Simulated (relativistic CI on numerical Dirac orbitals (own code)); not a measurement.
# One change at a time: Cf LXXVI

Base calculation: Dirac-Coulomb-Breit CI, separate exchange-only KLI orbitals for each configuration, model QED, unscaled Slater integrals.

Configuration list (outside the closed core [Ne]): 3s2 3p6 3d5, 3s2 3p5 3d6, 3s2 3p4 3d7, 3s 3p6 3d6, 3p6 3d7, 3s 3p5 3d7, 3s2 3p6 3d4 4s, 3s2 3p6 3d4 4p, 3s2 3p4 3d6 4s, 3s2 3p5 3d5 4s, 3s2 3p6 3d4 4f, 3s2 3p6 3d3 4s2, 3s 3p6 3d5 4s. Levels of other configurations are missing.

The lowest level and the first level of each name with at least 55 % of one term (blank where a level has no safe partner in the second run):

```json
{"Level": "3s2 3p6 3d5 2D_5/2", "Base (eV)": "0.000", "Shift (eV)": "0.000"}
{"Level": "3s2 3p6 3d5 2D_3/2", "Base (eV)": "317.060", "Shift (eV)": "+3.653"}
{"Level": "3s2 3p6 3d5 4G_9/2", "Base (eV)": "527.426", "Shift (eV)": "+13.701"}
{"Level": "3s2 3p6 3d5 2I_13/2", "Base (eV)": "529.516", "Shift (eV)": "+18.765"}
{"Level": "3s2 3p6 3d5 4D_1/2", "Base (eV)": "537.768", "Shift (eV)": "+8.709"}
{"Level": "3s2 3p6 3d5 2G_7/2", "Base (eV)": "549.380", "Shift (eV)": "+13.570"}
{"Level": "3s2 3p6 3d5 4F_5/2", "Base (eV)": "554.397", "Shift (eV)": "+9.428"}
{"Level": "3s2 3p6 3d5 2P_3/2", "Base (eV)": "599.558", "Shift (eV)": "+8.810"}
{"Level": "3s2 3p5 3d6 4H°_13/2", "Base (eV)": "976.221", "Shift (eV)": "+19.279"}
{"Level": "3s2 3p5 3d6 4I°_15/2", "Base (eV)": "986.489", "Shift (eV)": "+21.969"}
```

At this charge energies of transitions that change n are usually good to better than 1 %, and those within a shell (Δn = 0) to a few per cent.

(1) One thing was changed in a second run, which moved the levels as shown. Which?
A. only the first 3 configurations
B. valence Slater integrals scaled by 0.9
C. Breit term removed
D. QED terms removed
E. configuration mixing switched off

## Answers

(1) C. Breit term removed. The Breit term mainly narrows fine-structure intervals, so removing it widens them.

LS names give the leading component of a level, which can be under half, so a name can repeat, a term be missing and a line seem to break the LS rules.

Cost: of two timed runs behind this, the shorter needed 1.6 s of wall time and the longer 1.9 s, on one thread (processor not recorded).
